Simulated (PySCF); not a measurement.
Structure problem from calculated spectra and properties.

Formula: Cl3GeHO.

| Property | Result |
| --- | --- |
| Polarisability | 74.5 au [B3LYP/def2-SVPD] |
| UV, strongest line | among the 15 lowest singlet transitions: S7 at 6.74 eV (184 nm, f = 0.068) [TDDFT B3LYP/def2-SVPD] |
| Triplet | lowest triplet excitation (Tamm–Dancoff): 5.46 eV [TDA B3LYP/def2-SVPD] |
| XPS | Cl2p3/2 206.5 (×3), O1s 539.3, Cl1s 2829.1 (×3) eV [ΔSCF SCAN, pcX-2 on the ionised atom, pcseg-1 elsewhere, spin-free X2C, 2p3/2 from a spin–orbit splitting computed afterwards within the 2p shell] |
| UV, first state | lowest singlet excitation: 5.84 eV (212 nm, f = 0.000) [TDDFT B3LYP/def2-SVPD] |
| NMR, other nuclei | isotropic shieldings of nuclei other than C and H, by class: 212 (1 O), 752 (3 Cl), 1213 (1 Ge) ppm [GIAO B3LYP/pcSseg-1 (pcSseg-2 on Ge)] |
| Rotational structure | rotational constants A, B, C: 1.672, 1.619, 1.195 GHz [PBE0-D3(BJ)/def2-SVP] |

Electronic properties: PySCF, gas phase, density fitting. Levels stand in brackets. Geometry: PBE0-D3(BJ)/def2-SVP; no solvent, vibrations or thermal averaging. The calculation (core ionisation apart) is non-relativistic and has no spin–orbit coupling, an omission that weighs most on germanium. Each NMR value is the plain mean over a class of atoms that symmetry, rotation or inversion makes alike.

**Question.** Propose a structure and show how it fits.

**Answer.** The other shieldings belong to: 212 ppm, oxygen bonded to Ge and H; 752 ppm, chlorine bonded to Ge; 1213 ppm, germanium bonded to 3 Cl and O. The core levels belong to: Cl2p3/2 206.5 eV, chlorine bonded to Ge; O1s 539.3 eV, oxygen bonded to Ge and H; Cl1s 2829.1 eV, chlorine bonded to Ge. One atom of each topological class was ionised and stands for its class. No core level of Ge was computed. The optimised geometry has point group Cs and is an asymmetric top. Structure: Ge(OH)Cl3 (`[OH][Ge]([Cl])([Cl])[Cl]`). The assignments are read from this structure; whether some other isomer fits the data as well wasn't checked.

Run times: 4 timed runs behind this (inputs of 6 atoms) took 19 to 92 s of wall time each, on one thread of AMD EPYC. For example: B3LYP/pcSseg-1 Ge:pcSseg-2 NMR shielding, 28 s; TDDFT B3LYP/def2-SVPD, 45 s; PBE0-D3(BJ)/def2-SVP geometry optimisation, 92 s. Each time covers all that its run computed. The hosts were shared with other jobs, which can slow a run.
